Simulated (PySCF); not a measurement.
From one molecule to another.

First species: C7H11N.
Atom-mapped SMILES: `[CH2:1]=[N:2][C@@H:3]1[CH2:4][CH2:5][C@@H:6]2[CH2:7][C@H:8]12` (hydrogens: H9, H10 on C1; H11 on C3; H12, H13 on C4; H14, H15 on C5; H16 on C6; H17, H18 on C7; H19 on C8)

Cartesian coordinates in Å at the GFN2-xTB level; atoms count from 1:
```xyz
19
C7H11N angstrom
C      2.8331    0.1133   -0.8555
N      1.8515   -0.0911   -0.1103
C      0.5369    0.3191   -0.5040
C     -0.0914    1.1895    0.6029
C     -1.5880    0.8555    0.6210
C     -1.6772   -0.5570    0.0866
C     -0.7438   -1.5690    0.6768
C     -0.3891   -0.8818   -0.6084
H      2.7795    0.6124   -1.8317
H      3.8081   -0.2174   -0.5283
H      0.5443    0.8566   -1.4710
H      0.0924    2.2487    0.4281
H      0.3762    0.9206    1.5495
H     -2.1400    1.5273   -0.0403
H     -2.0068    0.9488    1.6240
H     -2.6297   -0.8846   -0.3058
H     -1.0298   -2.6087    0.6184
H     -0.1873   -1.3201    1.5649
H     -0.3488   -1.4530   -1.5245
```

Second species: C₈H₄F₂O₂.
Numbering: `[O:1]=[C:2]([F:3])[c:4]1[cH:5][cH:6][cH:7][c:8]([C:9](=[O:10])[F:11])[cH:12]1` (hydrogens: H13 on C5; H14 on C6; H15 on C7; H16 on C12)

Geometry (GFN2-xTB, Å), atoms numbered from 1 in this order:
```xyz
16
C8H4F2O2 angstrom
O     -3.4589   -0.9516   -0.3941
C     -2.3338   -1.2602   -0.1971
F     -2.0261   -2.5738   -0.0073
C     -1.1481   -0.3953   -0.1211
C     -1.3313    0.9787   -0.2987
C     -0.2490    1.8379   -0.2383
C      1.0179    1.3352   -0.0020
C      1.2070   -0.0377    0.1775
C      2.5735   -0.5178    0.4262
O      3.5739    0.1092    0.5019
F      2.6220   -1.8708    0.5800
C      0.1231   -0.9086    0.1182
H     -2.3289    1.3483   -0.4834
H     -0.3932    2.8981   -0.3761
H      1.8768    1.9874    0.0475
H      0.2675   -1.9699    0.2554
```

Levels: PBE0/pcSseg-1 for HOMO energy, LUMO energy and HOMO–LUMO gap. Geometries: GFN2-xTB. Each species is one conformer at its optimised geometry, gas phase, non-relativistic unless stated. Electronic properties by PySCF.

Dipoles, sizes and rotational constants follow the conformer. The torsions of the flexible species, by atom-mapped SMILES:
- `[O:1]=[C:2]([F:3])[c:4]1[cH:5][cH:6][cH:7][c:8]([C:9](=[O:10])[F:11])[cH:12]1`: O1–C2–C4–C5 0°, C7–C8–C9–O10 0°

The conformers of `C=N[C@@H]1CC[C@@H]2C[C@@H]21` aren't listed.

Values for the first species:

```
HOMO energy   : -7.10 eV
LUMO energy   : -0.04 eV
HOMO–LUMO gap : 7.06 eV
```

(1) Estimate the same properties for the second species, and the change in each.

Answers

(1) 
```tsv
property	first	second	second less first
HOMO energy	-7.10 eV	-8.77 eV	-1.67 eV
LUMO energy	-0.04 eV	-2.75 eV	-2.71 eV
HOMO–LUMO gap	7.06 eV	6.02 eV	-1.04 eV
```

Timing: of two timed runs behind this (PBE0/pcSseg-1 NMR shielding; inputs of 16 to 19 atoms), the shorter needed 27 s of wall time and the longer 3.2 min, on one thread (processor not recorded).
